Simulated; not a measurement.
`C[S][Al]([F])[SiH3]` + `[OH][Cd][F]` → `[F][Al]([F])[SiH3]` + `C[S][Cd][OH]`  (redistribution)

Gas-phase electronic energies from the program, PBE0-D4/def2-TZVP geometries. CBS: MP2 limit from def2 TZ/QZ plus the TZ coupled-cluster correction, frozen cores. DFT in def2-TZVPP. B3LYP here is the variant with VWN-RPA as its local correlation; programs differ in this. def2 core potentials past Kr. For Cd outer-core shells are correlated without core-valence functions, which leaves a few kJ/mol of doubt a bond. One conformer a species, not always the lowest.

| level | ΔE (kJ/mol) | difference from CCSD(T)/CBS |
| --- | --- | --- |
| r2SCAN-D4 | -120.5 | 7.3 |
| PBE0-D4 | -120.5 | 7.3 |
| B3LYP-D4 | -124.6 | 3.2 |
| ωB97X-V | -119.6 | 8.2 |
| r2SCAN | -121.4 | 6.4 |
| B3LYP | -128.2 | -0.4 |
| SCS-MP2/def2-TZVPP | -133.4 | -5.6 |
| CCSD/def2-TZVPP | -129.7 | -1.9 |
| HF/def2-QZVPP | -131.6 | -3.8 |
| MP2/CBS(def2) | -137.3 | -9.5 |
| CCSD(T)/CBS | -127.8 | 0 |

Largest T1 diagnostic among the species: 0.017.

From PBE to PBE0 (25 % exact exchange), in def2-TZVPP and without D4, ΔE moves by −5.9 kJ/mol. The D4 term adds +3.6 kJ/mol with B3LYP and +2.3 kJ/mol with PBE0; it sums over pairs of atoms, weighted by their polarisabilities, and B3LYP, whose exchange is more repulsive, gets the larger term.

CCSD(T)/CBS has its own doubt, a few kJ/mol and more with outer-core shells, so smaller differences from it don't rank the levels.

Wall-clock times of runs on species here (4 to 11 atoms): PBE0-D4/def2-TZVPP single point (4 runs), 1.6 to 4 s each; r2SCAN-D4/def2-TZVPP single point (4 runs), 2.8 to 6.5 s each; PBE0-D4/def2-TZVP relaxation (4 runs), 12 to 48 s each; CCSD(T)/def2-TZVPP single point (4 runs), 13 s to 3.3 min each. They ran on 2 to 4 threads of Arm Neoverse V1 or Arm Neoverse V2 (where recorded). Some hosts were shared with other jobs. The program was a development build.
